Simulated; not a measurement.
Numerical settings for neutral meitnerium, [Rn] 5f14 6d7 7s2. Calculated with a radial shooting solver on a logarithmic mesh with Libxc functionals: Dirac Kohn-Sham, PBE, spin-unpolarised, spherical densities, point nucleus; open shells are shared between the two j in proportion to 2j + 1. The defaults (mesh step 0.008 in ln r, mesh end at 40 bohr or more with all orbitals vanishing there, Anderson mixing 0.5 over 9 steps, residual threshold near 1e-9 with the energy settled to 1e-9 hartree or 1e-11 of itself, here a cap of 84 iterations) give E = -44067.747 hartree and 6d5/2 at -5.077 eV in 15 iterations. Run on one thread of a shared host, so times are rough (Arm Neoverse N1): 0.3 s of CPU time, 0.3 s wall, 15 iterations on 2728 mesh points. Changes against that run (0 stands for a change within the tolerance of the run):

setting,iterations,converged,E (mhartree),e(6d5/2) (meV),CPU (s)
mesh step in ln r 0.012,15,yes,0,0,0.21
mesh step in ln r 0.005,15,yes,0,0,0.48
mesh step in ln r 0.03,15,yes,+0.0365,0,0.1
mesh end (bohr) 3,14,level above zero,+2.79e+03,+1.97e+04,0.22
mesh end (bohr) 2,14,level above zero,+2.25e+04,+8.48e+04,0.21
residual threshold 1e-16,84,no,0,0,0.8
residual threshold 0.1,10,yes,0,-1.63,0.24
mixing 0.01,26,yes,0,0,0.51
"linear mixing, mixing 0.8",84,no,+9.87e+04,-1.75e+04,3.5
"linear mixing, mixing 0.5",31,yes,0,0,0.49
mixing history 20,21,yes,0,0,0.38
iteration cap 5,5,no,+0.417,-240,0.13

Settled on a wrong energy, with an occupied level pushed above zero by the early mesh end: mesh end (bohr) 3 (+2.79 hartree); mesh end (bohr) 2 (+22.5 hartree). Apart from these: no run marked as converged misses the energy by more than 1 mhartree. A mesh that ends early acts as a hard wall.
